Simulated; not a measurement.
Spin states of [W(O)2(OH)]+ ([O]=[W+](=[O])[OH]). Each multiplicity (1, 3) was relaxed separately from this start (or a copy with other small noise):

```xyz
5

W      0.4844    -0.0584     0.5607
O      1.7857    -0.7683    -0.3322
O     -0.3115    -1.1669     1.5909
O     -0.6692     0.7986    -0.5675
H     -1.2894     1.1949    -1.2519
```

Charge 1. Energies are electronic, without zero-point terms. Only these multiplicities were tried. The multiplicity alone is fixed; the spatial state is the one that the search reached.

**Question.** Which multiplicity is lowest with r2SCAN/def2-TZVP with def2 ECPs (unrestricted), and by how much?

**Answer.** Singlet < triplet. The singlet lies lowest; the triplet follows 43.1 kcal/mol above it.

```json
[
 {"state": "singlet", "ΔE (kcal/mol)": "0.0", "<S²>": "0.00", "point group": "Cs", "bonding": "same bonds, pyramidal, angles summing to 316°", "Hessian": "minimum"},
 {"state": "triplet", "ΔE (kcal/mol)": "43.1", "<S²>": "2.01", "point group": "C1", "bonding": "same bonds, pyramidal, angles summing to 345°", "Hessian": "minimum"}
]
```

- singlet: distances W1–O2 1.686 Å, W1–O3 1.686 Å, W1–O4 1.818 Å; angles at W1 103, 106, 107°.
- triplet: distances W1–O2 1.825 Å, W1–O3 1.689 Å, W1–O4 1.815 Å; angles at W1 107, 118, 119°.

Spin–orbit coupling is left out, which matters for heavy atoms.
